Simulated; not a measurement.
Ionisation ladder of ruthenium, from Ru XXIII to Ru XLI. Each ion is in the ground configuration listed by NIST, and IE = E(next ion) - E(this ion). Method: non-relativistic Kohn-Sham, TPSS, spin-polarised, spherical densities, point nucleus; open shells are filled with parallel spins first (spin-orbit coupling, left out, can overturn this in heavy ions); meta-GGA in the generalised Kohn-Sham scheme; relativity is left out, which matters for an element this heavy; computed with a radial shooting solver on a logarithmic mesh with Libxc functionals.

species     configuration  E (hartree)  IE, Delta-SCF (eV)  -e(HOMO) (eV)     HOMO  <r> HOMO (bohr)  IE, NIST (eV)       kind  error (eV)
Ru XXIII         [Ar] 3d4  -4167.96990              1051.8         1019.3    3d up            0.337           1048     theory        +3.8
Ru XXIV          [Ar] 3d3  -4129.31773              1117.6         1084.5    3d up            0.332           1115     theory        +2.6
Ru XXV           [Ar] 3d2  -4088.24739              1184.5         1150.9    3d up            0.327           1187     theory        -2.5
Ru XXVI          [Ar] 3d1  -4044.71658              1252.5         1218.4    3d up            0.323           1253     theory        -0.5
Ru XXVII             [Ar]  -3998.68865              1445.5         1415.2       3p            0.359           1447  semi-emp.        -1.5
Ru XXVIII    [Ne] 3s2 3p5  -3945.56729              1506.0         1475.8  3p down            0.356           1507  semi-emp.        -0.7
Ru XXIX      [Ne] 3s2 3p4  -3890.22350              1565.6         1536.0  3p down            0.354           1577  semi-emp.       -11.4
Ru XXX       [Ne] 3s2 3p3  -3832.69016              1647.2         1615.5    3p up            0.350           1659  semi-emp.       -11.8
Ru XXXI      [Ne] 3s2 3p2  -3772.15779              1710.2         1678.8    3p up            0.347           1743  semi-emp.       -32.8
Ru XXXII     [Ne] 3s2 3p1  -3709.30886              1772.3         1741.5    3p up            0.344           1794  semi-emp.       -21.7
Ru XXXIII        [Ne] 3s2  -3644.17956              1900.5         1874.0       3s            0.357           1949  semi-emp.       -48.5
Ru XXXIV         [Ne] 3s1  -3574.33772              1968.0         1941.3    3s up            0.355         2013.0  semi-emp.       -45.0
Ru XXXV              [Ne]  -3502.01474              4746.2         4658.8       2p            0.126           4758  semi-emp.       -11.8
Ru XXXVI     [He] 2s2 2p5  -3327.59691              4920.4         4833.5  2p down            0.125           4939  semi-emp.       -18.6
Ru XXXVII    [He] 2s2 2p4  -3146.77617              5090.9         5006.8  2p down            0.124           5136  semi-emp.       -45.1
Ru XXXVIII   [He] 2s2 2p3  -2959.68761              5330.5         5238.8    2p up            0.122           5330  semi-emp.        +0.5
Ru XXXIX     [He] 2s2 2p2  -2763.79429              5513.3         5422.2    2p up            0.121           5647  semi-emp.      -133.7
Ru XL        [He] 2s2 2p1  -2561.18401              5692.1         5603.9    2p up            0.120           5861  semi-emp.      -168.9
Ru XLI           [He] 2s2  -2352.00361              5945.4         5882.0       2s            0.141           6137  semi-emp.      -191.6

Reference values: NIST Atomic Spectra Database (exp. = measured, semi-emp. = semi-empirical, theory = theoretical value adopted there). Errors are taken from the NIST values before rounding. The ionisation energy per charge of the ion left behind rises most, in proportion, at Ru XXXV ([Ne]), from 57.883 to 135.60 eV. Against the entries that are not theoretical the mean signed error is -1.3 % and the largest -3.1 %. Relativity is left out here, which matters for elements this heavy. Open shells are spherical and high-spin; term and fine-structure splittings are not resolved.

Cost: 20 timed runs behind this needed 0.05 to 0.14 s of wall time each (median 0.09 s), on one thread (processor not recorded).
